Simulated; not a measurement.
`[NH2][Ti]([OH])([Cl])[Cl]` + `C[NH][Al]([OH])[F]` → `[NH2][Ti]([OH])([OH])[Cl]` + `C[NH][Al]([F])[Cl]`  (redistribution)

Gas-phase electronic energies from the program, PBE0-D4/def2-TZVP geometries. CCSD(T)/CBS is the MP2 limit (def2-TZVPP, def2-QZVPP) plus CCSD(T) − MP2 in def2-TZVPP, frozen cores. Functionals use def2-TZVPP. B3LYP here is the variant with VWN-RPA as its local correlation; programs differ in this. For Ti outer-core shells are correlated without core-valence functions, which leaves a few kJ/mol of doubt a bond. Scalar relativity is left out up to krypton. Each species was taken in one conformer, which may not be the lowest.

```
             level  ΔE (kJ/mol)  difference from CCSD(T)/CBS
            PBE-D4          3.2                         -2.9
         r2SCAN-D4          4.9                         -1.2
           PBE0-D4          3.4                         -2.7
          B3LYP-D4          6.8                          0.7
           ωB97X-V         -0.2                         -6.3
           ωB97M-V          2.3                         -3.8
            B2PLYP          9.8                          3.7
               PBE          2.6                         -3.5
            r2SCAN          4.9                         -1.2
              PBE0          2.8                         -3.3
             B3LYP          5.7                         -0.4
     HF/def2-TZVPP         -0.7                         -6.8
    MP2/def2-TZVPP         13.4                          7.3
SCS-MP2/def2-TZVPP         10.3                          4.2
   CCSD/def2-TZVPP          2.4                         -3.7
CCSD(T)/def2-TZVPP          6.1                          0.0
     HF/def2-QZVPP          0.6                         -5.5
    MP2/def2-QZVPP         13.8                          7.7
SCS-MP2/def2-QZVPP         10.5                          4.4
      HF/CBS(def2)          0.8                         -5.3
     MP2/CBS(def2)         13.3                          7.2
    CCSD/CBS(def2)          2.4                         -3.7
       CCSD(T)/CBS          6.1                            0
```

Largest T1 diagnostic among the species: 0.024, so the coupled-cluster value is less sure than usual.

In def2-TZVPP, CCSD(T) changes the Hartree–Fock value by +6.8 kJ/mol (the triples alone add +3.7 kJ/mol) and MP2 changes it by +14.0 kJ/mol.

CCSD(T)/CBS has its own doubt, a few kJ/mol and more with outer-core shells, so smaller differences from it don't rank the levels.

Wall times of runs on species here (8 to 10 atoms): PBE-D4/def2-TZVPP single point (4 runs), 1.8 to 4.8 s each on 2 to 4 threads; r2SCAN-D4/def2-TZVPP single point (4 runs), 3.3 to 8.5 s each on 2 to 4 threads; B97M-V/def2-TZVPP single point (3 runs), 6 to 15 s each on 2 to 4 threads; wB97M-V/def2-TZVPP single point (4 runs), 8 to 20 s each on 2 to 4 threads; PBE0-D4/def2-TZVP relaxation (4 runs), 15 to 48 s each on 2 to 4 threads, plus one NVIDIA H100 GPU for one of the runs; PBE0-D4/def2-TZVP vibrational analysis (3 runs), 73 s to 2 min each on 2 to 4 threads, plus one NVIDIA H100 GPU for one of the runs. They ran on various AMD EPYC, Arm Neoverse and Intel Xeon processors (where recorded). Some hosts and some GPUs were shared, so the times are rough. The program was a development build.
